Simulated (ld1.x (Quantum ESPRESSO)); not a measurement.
Pseudopotential generation for Nd: TM, PBE, scalar-relativistic.

Nd, norm-conserving Troullier–Martins (Kleinman–Bylander form), made with ld1.x (Quantum ESPRESSO) 7.5 (PBE, scalar-relativistic). Core [Kr] 4d10 5s2, reference 4f4 5p6 5d0 6s1 6p1. Waves: 6s (bound): rc 2.90 bohr; 5p (bound): rc 1.90 bohr; 5d (bound, empty): rc 2.45 bohr; 4f (bound): rc 0.80 bohr. Local part: all-electron potential smoothed inside 2.45 bohr (lloc = -1). Core correction: a·sin(br)/r model core inside 0.70 bohr.

Occupied shells without a wave of their own: 6p. They enter only through the test configuration that unscreens the potential, and ld1.x also counts them in the model core charge.

All-electron outer shells of the reference configuration (PBE, scalar-relativistic, ld1.x):

```tsv
shell	level (eV)	outermost node (bohr)	outermost maximum (bohr)
4d	-117.85	0.29	0.62
5s	-41.70	0.72	1.32
5p	-23.31	0.77	1.50
6s	-4.16	1.77	3.74
4f	-2.93	–	0.67
5d	-2.83	0.88	2.18
6p	-1.78	2.12	4.98
```

Question: Does the generator finish with these settings?

Answer: No. ld1.x (Quantum ESPRESSO) 7.5 stopped with "run_pseudo: Errors in PS-KS equation": the pseudo-atom solver did not find the valence states with the expected number of nodes, which is the usual sign of a ghost state.

Timing: the calculation behind this lasted 1.1 s of wall time on one thread (processor not recorded).
